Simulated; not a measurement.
The same substitution along the group B, Al, Ga, In.

Gas-phase electronic energies from the program, PBE0-D4/def2-TZVP geometries. CBS: MP2 limit from def2 TZ/QZ plus the TZ coupled-cluster correction, frozen cores. This one scheme is used for every species. Elements past krypton have def2 core potentials. For In outer-core shells are correlated without core-valence functions, which leaves a few kJ/mol of doubt a bond. One conformer a species, not always the lowest.

Question: Order these by ΔE at CCSD(T)/CBS, lowest first. (Best estimate.)
A. `C[CH2][Al]([OH])[OH]` + `C=CS` → `C=CSCC` + `[OH][AlH][OH]`
B. `CCB(O)O` + `C=CS` → `C=CSCC` + `OBO`
C. `C[CH2][In]([OH])[OH]` + `C=CS` → `C=CSCC` + `[OH][InH][OH]`

Answer: C (+0.13 eV), A (+0.23 eV), B (+0.32 eV).

Largest T1 diagnostic: 0.017, for `[OH][InH][OH]`.

Wall-clock times of runs on species here: PBE0-D4/def2-TZVP vibrational analysis (6 runs), 11 s to 4.5 min each. They ran on 2 to 4 threads of various Arm Neoverse and Intel Xeon processors (where recorded). Some shared hosts; development build.
